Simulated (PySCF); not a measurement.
## Quadrupole couplings in Hf(eta5-pyrrolyl)Cl3 (SMILES [Cl][Hf+]1234([Cl])([Cl])<-[cH]5[cH]->1[cH]->2[n-]->3[cH]->45)

Bonds: Hf1-N2 2.366 Å, Hf1-C3 2.448 Å, Hf1-C4 2.602 Å, Hf1-C5 2.600 Å, Hf1-C6 2.443 Å, Hf1-Cl11 2.351 Å, Hf1-Cl12 2.349 Å, Hf1-Cl13 2.338 Å, N2-C3 1.364 Å, N2-C6 1.365 Å, C3-C4 1.410 Å, C4-C5 1.412 Å, C5-C6 1.410 Å. C3 carries H7; C4 carries H8; C5 carries H9; C6 carries H10.

[PySCF 2.14 with density-fitted X2C routines: field gradients with picture change; PBE0/pcSseg-1 (x2c-TZVPall-2c with s functions decontracted on Hf, pcSseg-1 with s functions decontracted on Cl), 2c X2C, spin–orbit coupling included (SNSO), isolated molecule, Gaussian nuclear model, structure from PBE0-D3(BJ)/def2-SVP]

Quadrupole moments (barn): 177Hf 3.37, 35Cl -0.08165, 14N 0.02044. Density functionals give field gradients at transition metals only roughly, most of all for d10 centres.

**Question.** Give Vzz, the asymmetry η and eQq/h.

**Answer.** 
| nucleus | atoms | Vzz (au) | η | eQq/h (MHz) |
| --- | --- | --- | --- | --- |
| 177Hf | Hf1 | 1.175 | 0.27 | 930.1 |
| 35Cl | Cl11/Cl12/Cl13 | 0.772 | 0.46 | -14.81 |
| 14N | N2 | -0.975 | 0.19 | -4.68 |

**Question.** Where would the pure NQR of 35Cl at Cl11/Cl12/Cl13 lie?

**Answer.** I = 3/2: ν = ½|eQq/h|(1 + η²/3)^½ = 8 MHz, an estimate for the free molecule; solids mostly lie some per cent lower.

**Question.** What do the heavy atoms' gradients become without picture change?

**Answer.** 
| atoms | with picture change | without |
| --- | --- | --- |
| Hf1 | 1.175 | 1.213 |

Vzz in au. Without picture change the untransformed operator acts on decoupled orbitals, whose amplitude near the nucleus is too large.

Time and hardware: the PySCF run behind this (13 atoms in its input) took 13 min on one thread of Intel Xeon Platinum 8488C, with a peak memory of 2.5 GiB. The host was shared, so the time is rough.
